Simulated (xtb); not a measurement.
xtb input (GFN2-xTB):

```bash
xtb mol.xyz --gfn 2 --sp --chrg 0 --uhf 1
```
mol.xyz:
```
20

C      0.23590132     1.65404884     0.29640781
C     -1.03341660     1.01180412     0.74729723
C     -1.59887062    -0.02579718    -0.24331466
C     -0.97658772    -1.42451542    -0.14809893
C      0.54336026    -1.47237580     0.06642419
C      1.35160007    -0.43609497    -0.72241246
C      1.49319768     0.91080502     0.00481685
H      0.30645341     2.73283711     0.36711952
H     -0.90041842     0.52325795     1.72658684
H     -1.77998118     1.79241488     0.90623098
H     -2.67661825    -0.11862910    -0.08537284
H     -1.47463180     0.36881876    -1.25471064
H     -1.45289825    -1.97410834     0.66927458
H     -1.22635699    -1.97042240    -1.06267583
H      0.76761436    -1.34307707     1.12994878
H      0.88791836    -2.47812811    -0.18661538
H      0.90911193    -0.28297345    -1.71129285
H      2.35904155    -0.82328393    -0.89447666
H      2.02346702     0.70653837     0.95276383
H      2.16619174     1.55950783    -0.56350024
```

Output:

```
           -------------------------------------------------
          |                Calculation Setup                |
           -------------------------------------------------

           -------------------------------------------------
          |                 G F N 2 - x T B                 |
           -------------------------------------------------

        Reference                      10.1021/acs.jctc.8b01176
      * Hamiltonian:
        H0-scaling (s, p, d)           1.850000    2.230000    2.230000
        zeta-weighting                 0.500000
      * Dispersion:
        s8                             2.700000
        a1                             0.520000
        a2                             5.000000
        s9                             5.000000
      * Repulsion:
        kExp                           1.500000    1.000000
        rExp                           1.000000
      * Coulomb:
        alpha                          2.000000
        third order                    shell-resolved
        anisotropic                    true
        a3                             3.000000
        a5                             4.000000
        cn-shift                       1.200000
        cn-exp                         4.000000
        max-rad                        5.000000

          ...................................................
          :                      SETUP                      :
          :.................................................:
          :  # basis functions                  41          :
          :  # atomic orbitals                  41          :
          :  # shells                           27          :
          :  # electrons                        41          :
          :  max. iterations                   250          :
          :  Hamiltonian                  GFN2-xTB          :
          :  restarted?                      false          :
          :  GBSA solvation                  false          :
          :  PC potential                    false          :
          :  electronic temp.          300.0000000     K    :
          :  accuracy                    1.0000000          :
          :  -> integral cutoff          0.2500000E+02      :
          :  -> integral neglect         0.1000000E-07      :
          :  -> SCF convergence          0.1000000E-05 Eh   :
          :  -> wf. convergence          0.1000000E-03 e    :
          :  Broyden damping             0.4000000          :
          :  net charge                          0          :
          :  unpaired electrons                  1          :
          ...................................................

 iter      E             dE          RMSdq      gap      omega  full diag
   1    -21.8096696 -0.218097E+02  0.266E+00    9.86       0.0  T
   2    -21.8577883 -0.481187E-01  0.151E+00    9.77       1.0  T
   3    -21.8583462 -0.557920E-03  0.735E-01    9.91       1.0  T
   4    -21.8584749 -0.128675E-03  0.869E-02    9.85       1.0  T
   5    -21.8584952 -0.202725E-04  0.480E-02    9.88       1.0  T
   6    -21.8584966 -0.143473E-05  0.607E-03    9.88       3.7  T
   7    -21.8584968 -0.136602E-06  0.225E-03    9.88       9.9  T
   8    -21.8584968 -0.622511E-08  0.280E-04    9.88      79.7  T
   9    -21.8584968 -0.324409E-09  0.151E-04    9.88     147.8  T

   *** convergence criteria satisfied after 9 iterations ***

         #    Occupation            Energy/Eh            Energy/eV
      -------------------------------------------------------------
         1        2.0000           -0.6230059             -16.9529
       ...           ...                  ...                  ...
        15        2.0000           -0.4462939             -12.1443
        16        2.0000           -0.4289341             -11.6719
        17        2.0000           -0.4270329             -11.6202
        18        2.0000           -0.4162753             -11.3274
        19        2.0000           -0.4140174             -11.2660
        20        2.0000           -0.4103389             -11.1659
        21        1.0000           -0.2870840              -7.8120 (HOMO)
        22                          0.0759156               2.0658 (LUMO)
        23                          0.0888059               2.4165
        24                          0.0934535               2.5430
        25                          0.0955792               2.6008
        26                          0.1114780               3.0335
       ...                                ...                  ...
        41                          0.3557022               9.6791
      -------------------------------------------------------------
                  HL-Gap            0.3629996 Eh            9.8777 eV
             Fermi-level           -0.2271478 Eh           -6.1810 eV

 SCC (total)                   0 d,  0 h,  0 min,  0.009 sec
 SCC setup                      ...        0 min,  0.000 sec (  1.022%)
 Dispersion                     ...        0 min,  0.000 sec (  1.175%)
 classical contributions        ...        0 min,  0.000 sec (  0.355%)
 integral evaluation            ...        0 min,  0.001 sec ( 15.802%)
 iterations                     ...        0 min,  0.004 sec ( 43.199%)
 molecular gradient             ...        0 min,  0.003 sec ( 36.662%)
 printout                       ...        0 min,  0.000 sec (  1.623%)

         :::::::::::::::::::::::::::::::::::::::::::::::::::::
         ::                     SUMMARY                     ::
         :::::::::::::::::::::::::::::::::::::::::::::::::::::
         :: total energy             -21.547323640934 Eh    ::
         :: gradient norm              0.013193855767 Eh/a0 ::
         :: HOMO-LUMO gap              9.877722582262 eV    ::
         ::.................................................::
         :: SCC energy               -21.858436058022 Eh    ::
         :: -> isotropic ES            0.003257226654 Eh    ::
         :: -> anisotropic ES          0.006701493363 Eh    ::
         :: -> anisotropic XC          0.012849485831 Eh    ::
         :: -> dispersion             -0.013752188531 Eh    ::
         :: repulsion energy           0.311112417088 Eh    ::
         :: add. restraining           0.000000000000 Eh    ::
         :: total charge               0.000000000000 e     ::
         :::::::::::::::::::::::::::::::::::::::::::::::::::::

           -------------------------------------------------
          |                Property Printout                |
           -------------------------------------------------

    * Orbital Energies and Occupations

         #    Occupation            Energy/Eh            Energy/eV
      -------------------------------------------------------------
         1        2.0000           -0.6230059             -16.9529
       ...           ...                  ...                  ...
         9        2.0000           -0.5013286             -13.6418
        10        2.0000           -0.4951254             -13.4730
        11        2.0000           -0.4855576             -13.2127
        12        2.0000           -0.4770233             -12.9805
        13        2.0000           -0.4754661             -12.9381
        14        2.0000           -0.4580993             -12.4655
        15        2.0000           -0.4462939             -12.1443
        16        2.0000           -0.4289341             -11.6719
        17        2.0000           -0.4270329             -11.6202
        18        2.0000           -0.4162753             -11.3274
        19        2.0000           -0.4140174             -11.2660
        20        2.0000           -0.4103389             -11.1659
        21        1.0000           -0.2870840              -7.8120 (HOMO)
        22                          0.0759156               2.0658 (LUMO)
        23                          0.0888059               2.4165
        24                          0.0934535               2.5430
        25                          0.0955792               2.6008
        26                          0.1114780               3.0335
        27                          0.1180306               3.2118
        28                          0.1205455               3.2802
        29                          0.1309869               3.5643
        30                          0.1692123               4.6045
        31                          0.1833220               4.9884
        32                          0.1989228               5.4130
       ...                                ...                  ...
        41                          0.3557022               9.6791
      -------------------------------------------------------------
                  HL-Gap            0.3629996 Eh            9.8777 eV
             Fermi-level           -0.2271478 Eh           -6.1810 eV

     #   Z          covCN         q      C6AA      α(0)
     1   6 C        2.883    -0.074    29.841     8.956
     2   6 C        3.799    -0.047    21.422     6.590
     3   6 C        3.799    -0.051    21.499     6.602
     4   6 C        3.798    -0.053    21.531     6.607
     5   6 C        3.799    -0.053    21.530     6.607
     6   6 C        3.798    -0.052    21.516     6.605
     7   6 C        3.800    -0.047    21.419     6.589
     8   1 H        0.925     0.014     2.828     2.630
     9   1 H        0.923     0.042     2.426     2.436
    10   1 H        0.924     0.028     2.615     2.529
    11   1 H        0.924     0.026     2.649     2.545
    12   1 H        0.924     0.033     2.548     2.496
    13   1 H        0.924     0.025     2.659     2.550
    14   1 H        0.924     0.025     2.654     2.547
    15   1 H        0.924     0.031     2.566     2.505
    16   1 H        0.924     0.024     2.668     2.555
    17   1 H        0.924     0.035     2.519     2.482
    18   1 H        0.924     0.024     2.669     2.555
    19   1 H        0.922     0.040     2.452     2.449
    20   1 H        0.924     0.031     2.573     2.508

 Mol. C6AA /au·bohr⁶  :       2932.627296
 Mol. C8AA /au·bohr⁸  :      63232.007209
 Mol. α(0) /au        :         81.341704

Wiberg/Mayer (AO) data.
largest (>0.10) Wiberg bond orders for each atom

 ---------------------------------------------------------------------------
     #   Z sym  total        # sym  WBO       # sym  WBO       # sym  WBO
 ---------------------------------------------------------------------------
     1   6 C    3.283 --     7 C    1.074     2 C    1.070     8 H    0.977
     2   6 C    3.998 --     1 C    1.070     3 C    0.979    10 H    0.977
                             9 H    0.939
     3   6 C    3.996 --     4 C    1.007    12 H    0.980     2 C    0.979
                            11 H    0.978
     4   6 C    3.997 --     3 C    1.007     5 C    1.005    13 H    0.980
                            14 H    0.979
     5   6 C    3.997 --     6 C    1.007     4 C    1.005    16 H    0.979
                            15 H    0.977
     6   6 C    3.997 --     5 C    1.007     7 C    0.994    18 H    0.979
                            17 H    0.977
     7   6 C    3.997 --     1 C    1.074     6 C    0.994    20 H    0.969
                            19 H    0.929
     8   1 H    1.000 --     1 C    0.977
     9   1 H    0.996 --     2 C    0.939
    10   1 H    0.999 --     2 C    0.977
    11   1 H    0.999 --     3 C    0.978
    12   1 H    0.999 --     3 C    0.980
    13   1 H    0.999 --     4 C    0.980
    14   1 H    0.999 --     4 C    0.979
    15   1 H    0.999 --     5 C    0.977
    16   1 H    0.999 --     5 C    0.979
    17   1 H    0.999 --     6 C    0.977
    18   1 H    0.999 --     6 C    0.979
    19   1 H    0.996 --     7 C    0.929
    20   1 H    0.999 --     7 C    0.969
 ---------------------------------------------------------------------------
Note: The following floating-point exceptions are signalling: IEEE_UNDERFLOW_FLAG IEEE_DENORMAL
normal termination of xtb

Topologies differ in total number of bonds
Writing topology from bond orders to xtbtopo.mol

molecular dipole:
                 x           y           z       tot (Debye)
 q only:        0.019      -0.135       0.031
   full:        0.038      -0.156       0.077       0.454
molecular quadrupole (traceless):
                xx          xy          yy          xz          yz          zz
 q only:        0.832      -0.005      -0.900      -0.130       0.028       0.069
  q+dip:        0.894      -0.139      -1.194      -0.335      -0.201       0.301
   full:        0.916      -0.034      -1.119      -0.193       0.004       0.203

           -------------------------------------------------
          | TOTAL ENERGY              -21.547323640934 Eh   |
          | GRADIENT NORM               0.013193855767 Eh/α |
          | HOMO-LUMO GAP               9.877722582262 eV   |
           -------------------------------------------------

------------------------------------------------------------------------
------------------------------------------------------------------------
 total:
 SCF:
```
